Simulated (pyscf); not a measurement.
Optimised with ωB97X-D3(BJ)/def2-SVP in PySCF. Correlated levels are frozen-core, on RHF or UHF. ΔMP2 is the change of the MP2 total energy from the triple- to the quadruple-zeta basis. Singlets are restricted, triplets unrestricted.

Singlet (Å):
```xyz
6

F      1.0716    -1.1896    -0.9901
C      1.3163    -0.1758    -0.2178
C      0.0804     0.6379    -0.0380
Cl    -1.4144     0.1279    -0.8588
H     -0.0856     0.6869     1.0527
H      0.3503     1.6631    -0.3471
```

Triplet (Å):
```xyz
6

F      1.1963     2.0009     0.1612
C      1.0900     0.8452    -0.4442
C      0.1510    -0.2046    -0.0416
Cl    -1.5727     0.1696    -0.4905
H      0.4152    -1.1489    -0.5336
H      0.1577    -0.3428     1.0520
```

Problem. For these two minima of F–C:–CH₂–Cl, which spin state lies lower at CCSD(T)/def2-TZVPP + ΔMP2(QZVPP), and by how much (electronic energies)?

Solution. The singlet, by 82.4 kJ/mol. Zero-point energy shifts E(triplet) − E(singlet) by +1.5 kJ/mol. F–C:–CH₂–Cl [singlet] lies 225.0 kJ/mol over its isomer H₂C=C(F)–Cl, and others may lie lower still (electronic energy, ωB97M-D3(BJ)). 

E(triplet) − E(singlet) by level (kJ/mol):

| level | gap |
|---|---|
| ωB97X-D3(BJ)/def2-TZVP | +81.5 |
| PBE/def2-TZVP | +62.4 |
| r²SCAN/def2-TZVP | +39.7 |
| B3LYP-D3(BJ)/def2-TZVP | +68.9 |
| PBE0-D3(BJ)/def2-TZVP | +53.3 |
| M06-2X/def2-TZVP | +69.4 |
| ωB97M-D3(BJ)/def2-TZVP | +92.3 |
| HF/def2-TZVP | -8.5 |
| MP2/def2-QZVPP | +75.3 |
| CCSD/def2-TZVPP | +71.0 |
| CCSD(T)/def2-TZVPP | +78.4 |
| CCSD(T)/def2-TZVPP + ΔMP2(QZVPP) | +82.4 |

The triplet is the lowest one reached from the SCF start used. The CCSD(T) − MP2 part came from the unnamed code, without density fitting, on the same reference.
